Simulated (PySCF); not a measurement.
Cartesian coordinates in Å; atom numbers follow the order of the lines, from 1:
```xyz
5

Ag    0.002   -0.001    0.004
C     0.115    0.087    2.031
O     0.177    0.132    3.153
C    -0.112   -0.087   -2.014
N    -0.181   -0.131   -3.175
```

Geometry: PBE0-D3(BJ)/def2-SVP; GIAO shifts from PySCF 2.14, gas phase, scalar relativity only through the core potential, averaged over equivalent atoms.

At B3LYP/pcSseg-1 (def2-TZVP on Ag) (108 basis functions, 5.4 s wall time on 1 thread of an Arm Neoverse V2, shared host):
```csv
atoms,δ (ppm)
C2,175.1
C4,130.0
O3,397.1
N5,359.6
```

References, each an isolated molecule treated in the same way: ¹³C (σ = 179.24 ppm) against TMS; ¹⁷O (σ = 334.04 ppm) vs H2O; ¹⁵N (σ = 263.54 ppm) against NH3.

Q: Estimate the result of repeating the calculation with PBE0/pcSseg-1 (def2-TZVP on Ag).

A: 
```csv
atoms,δ at PBE0/pcSseg-1 (def2-TZVP on Ag),change
C2,177.3,+2.2
C4,132.5,+2.5
O3,398.0,+0.9
N5,359.5,-0.1
```

Shifts are taken against calculated references (same method and geometry level): TMS for ¹³C (184.41 ppm); ¹⁷O (334.56 ppm) against H2O; ¹⁵N (265.67 ppm) vs NH3.

The largest change is at C4 (carbon bonded to Ag, N). Cost: 108 basis functions, 5.5 s wall time on 1 thread of an Arm Neoverse V2, shared host.

Ag is described by an effective core potential, so it has no shielding of its own here; spin–orbit effects on the atoms bonded to it, which can be large, are absent, and the values of these neighbours are rough. Unscaled 17O shifts of doubly bonded oxygen tend to come out too high, by tens of ppm or more. Experimental scales use liquid or dissolved standards, which lie at an offset from isolated NH3 (liquid NH3: subtract about 20 ppm) and H2O (liquid H2O: subtract about 36 ppm). Unscaled 15N shifts of sp2 nitrogen come out 20 to 40 ppm too high even then.
